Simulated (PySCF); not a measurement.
Isomers of C8H18Si, from PBE0-D3(BJ)/def2-SVP geometry optimisation, gas phase (PySCF). One conformer each, no zero-point energy, no frequencies.

Problem. Which is lower in electronic energy at this level?
A. `[CH3:1][CH2:2][C@@H:3]([CH3:4])[C@H:5]1[CH2:6][CH2:7][C@H:8]1[SiH3:9]` with C1–C2–C3–C4 61°, C2–C3–C5–C6 58°, C3–C5–C6–C7 144°, C5–C6–C7–C8 -19°, C6–C7–C8–Si9 -100°, C3–C5–C8–C7 -144°: A = 2007, B = 832.1, C = 700.6 MHz, dipole 1.01 D
B. `[CH3:1][CH2:2][CH2:3][C@H:4]1[CH2:5][CH2:6][CH2:7][CH2:8][SiH2:9]1` with C1–C2–C3–C4 -177°, C2–C3–C4–C5 175°, C3–C4–C5–C6 -178°, C4–C5–C6–C7 -67°, C5–C6–C7–C8 65°, C6–C7–C8–Si9 -54°: A = 2771, B = 703.8, C = 593.6 MHz, dipole 0.77 D

Solution. B. That is `CCC[C@H]1CCCC[SiH2]1`, 27.8 kcal/mol below the other.

| SMILES | mapped SMILES | E (Eh) | relative (kcal/mol) | relative (kJ/mol) | dipole (D) |
| --- | --- | --- | --- | --- | --- |
| CCC[C@H]1CCCC[SiH2]1 | [CH3:1][CH2:2][CH2:3][C@H:4]1[CH2:5][CH2:6][CH2:7][CH2:8][SiH2:9]1 | -604.40127 | 0.0 | 0.0 | 0.77 |
| CC[C@@H](C)[C@H]1CC[C@H]1[SiH3] | [CH3:1][CH2:2][C@@H:3]([CH3:4])[C@H:5]1[CH2:6][CH2:7][C@H:8]1[SiH3:9] | -604.35698 | 27.8 | 116.3 | 1.01 |

As drawn, the higher has a four-membered ring, which the lower lacks.

Cost: of two timed runs behind this (PBE0-D3(BJ)/def2-SVP geometry optimisation; inputs of 27 atoms), the shorter needed 5.5 min of wall time and the longer 7.3 min, on one thread (processor not recorded).
